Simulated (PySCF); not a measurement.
Species: 2,2-dimethyl-3-pentanol, C7H16O.
Structure used (PBE0-D3(BJ)/def2-SVP), in Å, numbered top down from 1:
```
atom  x, y, z in Å
C1     2.7418   -0.0803    0.1479
C2     1.3539   -0.1598   -0.4689
C3     0.2523    0.2215    0.5175
O4     0.2875   -0.6260    1.6461
C5    -1.1777    0.3116   -0.0800
C6    -1.2115    1.3168   -1.2327
C7    -1.6493   -1.0566   -0.5784
C8    -2.1161    0.7936    1.0294
H9     2.7891   -0.6751    1.0714
H10    2.9981    0.9576    0.4133
H11    3.5143   -0.4495   -0.5431
H12    1.2989    0.4898   -1.3556
H13    1.1673   -1.1861   -0.8344
H14    0.4883    1.2252    0.9158
H15    0.1812   -1.5313    1.3329
H16   -0.6697    0.9550   -2.1193
H17   -2.2510    1.5102   -1.5405
H18   -0.7701    2.2816   -0.9339
H19   -1.0120   -1.4463   -1.3871
H20   -1.6684   -1.7983    0.2367
H21   -2.6755   -0.9903   -0.9716
H22   -2.0409    0.1411    1.9101
H23   -3.1615    0.8043    0.6835
H24   -1.8551    1.8159    1.3468
```

Computed, not measured: PBE0-D3(BJ)/def2-SVP geometry optimisation, gas phase (PySCF 2.14.0).

Take the most abundant isotopes and a rigid rotor. The values belong to one conformer with, in the numbering `[CH3:1][CH2:2][C@H:3]([OH:4])[C:5]([CH3:6])([CH3:7])[CH3:8]`, C1–C2–C3–O4 -59°, C2–C3–O4–H -58°.

**Question.** What are A, B and C (cm⁻¹)?

**Answer.** Ia = 174.40, Ib = 368.80, Ic = 416.89 u·Å²; 505379 MHz·u·Å²/I gives 2898, 1370 and 1212 MHz, that is A = 0.09666, B = 0.04571, C = 0.04044 cm⁻¹.

**Question.** Classify the top.

**Answer.** An asymmetric top. Ray's parameter κ = (2B − A − C)/(A − C) = -0.812; −1 is the prolate and +1 the oblate limit.

**Question.** Is it planar, by Δ = Ic − Ia − Ib?

**Answer.** Not planar: Δ = Ic − Ia − Ib = -126.31 u·Å². For a rigid frame Δ = −2 Σ m c², so Σ m c² = 63.15 u·Å² lies off the ab plane: 24.00 from hydrogen and 39.15 from heavier atoms. The atom farthest from that plane is 2.07 Å away.

**Question.** Give the other two planar moments, Paa and Pbb, and the rms extents of the mass along the axes.

**Answer.** Paa = Σ m a² = (Ib + Ic − Ia)/2 = 305.64 and Pbb = Σ m b² = (Ia + Ic − Ib)/2 = 111.25 u·Å². With the mass M = 116.12 u, the rms extents √(P/M) along a, b and c are 1.62, 0.98, 0.74 Å.

**Question.** Which types of transition are allowed, and where do some lines up to J = 4 fall?

**Answer.** The dipole components are |μa| = 0.23 D, |μb| = 1.08 D, |μc| = 1.04 D. Intensities carry the squares of the components, which stand as 0.05 : 1.00 : 0.93 (a : b : c). Some lines, for components of 0.1 D or more:

| type | branch | J(Ka,Kc) | MHz | lower level (cm⁻¹) |
| --- | --- | --- | --- | --- |
| a | Q | 2(1,1) ← 2(1,2) | 474 | 0.304 |
| c | Q | 3(1,3) ← 3(0,3) | 1183 | 0.515 |
| b | R | 1(1,1) ← 0(0,0) | 4110 | 0.000 |
| b | Q | 3(2,1) ← 3(1,2) | 4411 | 0.586 |
| b | Q | 2(2,1) ← 2(1,2) | 5057 | 0.304 |
| b | R | 2(1,2) ← 1(0,1) | 6535 | 0.086 |
| a | R | 3(1,3) ← 2(1,2) | 7504 | 0.304 |
| c | R | 2(2,0) ← 1(1,0) | 9917 | 0.142 |
| c | R | 2(2,1) ← 1(1,1) | 10064 | 0.137 |
| b | R | 3(3,0) ← 2(2,1) | 15788 | 0.473 |

Whether it is a minimum is left open (no frequencies). No vibrational averaging or centrifugal distortion is included, and the geometry carries the error of its method. A rigid rotor knows nothing of internal rotation, which can split or shift real lines.

Run time: the PBE0-D3(BJ)/def2-SVP geometry optimisation behind this (24 atoms in its input) took 80 s (wall time) on one thread (processor not recorded).
